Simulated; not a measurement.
A set of 12 reactions (redistribution), with CCSD(T)/CBS values in kJ/mol:

| reaction | ΔE |
| --- | --- |
| `[F][InH2]` + `C[BH][ZnH]` → `C[BH][InH2]` + `[F][ZnH]` | -28.6 |
| `CN(C)BF` + `O=C[SiH](O)O` → `O=CBF` + `CN(C)[SiH](O)O` | 75.3 |
| `[BH2][AlH][BH]O` + `[SiH3]NCS` → `OBNCS` + `[BH2][AlH][SiH3]` | -119.5 |
| `[CH3][Al]([Cl])[BH]O` + `C[SiH2][GaH2]` → `C[SiH2]BO` + `[CH3][Al]([Cl])[GaH2]` | -24.1 |
| `[SiH3]Cl` + `C=CCN[SiH3]` → `C=CCN[SiH2]Cl` + SiH₄ | -25.8 |
| `FBCF` + `O/C(F)=N/[SiH3]` → `OBCF` + `FC(F)=N[SiH3]` | 36.5 |
| `N=C[SiH2][SiH2]N` + `B[CH](F)[GeH3]` → `N[SiH2][SiH2]F` + `B[CH]([GeH3])C=N` | -224.2 |
| `C[SiH](F)P` + `O[SiH2][SiH2]CF` → `O[SiH2][SiH2]P` + `C[SiH](F)CF` | -14.5 |
| `B[SiH](F)[SeH]` + `B[Si](F)(F)F` → `B[SiH](B)F` + `F[Si](F)(F)[SeH]` | 23.8 |
| `N[Si](N)(F)F` + `CNB(C)Cl` → `CN[Si](N)(F)F` + `CB(N)Cl` | 10.0 |
| `[SiH3]C[SiH2]Br` + `CB[SiH](O)Cl` → `CB[SiH]([SiH3])Cl` + `OC[SiH2]Br` | 209.9 |
| `[BH2][AlH][BH]O` + `OC=[Se]` → `O[BH][AlH2]` + `BC(O)=[Se]` | -75.2 |

Calculated with an electronic-structure code (gas phase, PBE0-D4/def2-TZVP geometries, no zero-point term in ΔE). CCSD(T)/CBS is the MP2 limit (def2-TZVPP, def2-QZVPP) plus CCSD(T) − MP2 in def2-TZVPP, frozen cores. This one scheme is used for every species. Functionals use def2-TZVPP. B3LYP here is the variant with VWN-RPA as its local correlation; programs differ in this. def2 core potentials past Kr. For Br, Ga, Ge, In, Se outer-core shells are correlated without core-valence functions, which leaves a few kJ/mol of doubt a bond. Scalar relativity is left out up to krypton. One conformer a species, not always the lowest. Close contacts that the SMILES don't draw, and that count in the energies: Se···B 2.25 Å in `B[SiH](F)[SeH]`; Se···B 2.31 Å in `BC(O)=[Se]`.

Question: Give the mean, mean absolute and largest difference (level minus CCSD(T)/CBS, kJ/mol) for: r2SCAN-D4, PBE0-D4, B3LYP-D4, ωB97M-V, B2PLYP, PBE, PBE0, HF/def2-TZVPP, SCS-MP2/def2-TZVPP, CCSD/def2-TZVPP, CCSD(T)/def2-TZVPP, HF/def2-QZVPP, SCS-MP2/def2-QZVPP, CCSD/CBS(def2). (Estimate.)

Answer: The calculation gave: 
```csv
level,mean,mean absolute,largest
r2SCAN-D4,-0.4,5.5,-12.0
PBE0-D4,-0.9,6.9,-20.5
B3LYP-D4,0.3,4.1,16.1
ωB97M-V,0.9,3.4,12.8
B2PLYP,0.7,1.7,5.0
PBE,0.8,10.5,-30.8
PBE0,-0.3,6.7,-20.0
HF/def2-TZVPP,-1.0,10.3,-46.2
SCS-MP2/def2-TZVPP,0.4,2.8,10.3
CCSD/def2-TZVPP,-0.5,1.9,-5.4
CCSD(T)/def2-TZVPP,-0.2,1.5,4.5
HF/def2-QZVPP,-1.2,11.3,-47.5
SCS-MP2/def2-QZVPP,0.5,3.1,11.9
CCSD/CBS(def2),-0.3,2.3,-8.1
```

The largest T1 diagnostic in the set is 0.019, for `BC(O)=[Se]` (customary mark 0.02).

CCSD(T)/CBS is a level of theory with its own doubt, and the functionals carry their triple-zeta basis error, so these figures describe this set and don't rank the functionals.

Wall times of runs on species here (3 to 15 atoms): PBE0-D4/def2-TZVPP single point (47 runs), 0.45 to 19 s each on 2 to 4 threads, plus one NVIDIA H100 GPU for 3 of the runs; B97M-V/def2-TZVPP single point (31 runs), 1.9 to 49 s each on 2 to 4 threads; CCSD(T)/def2-QZVPP single point (5 runs), 12 to 46 s each on 2 threads, plus one NVIDIA H100 GPU for 2 of the runs; PBE0-D4/def2-TZVP vibrational analysis (31 runs), 9 s to 7 min each on 2 to 4 threads, plus one NVIDIA H100 GPU for one of the runs. They ran on various AMD EPYC, Arm Neoverse and Intel Xeon processors (where recorded). Some hosts and some GPUs were shared, and the program was a development build.
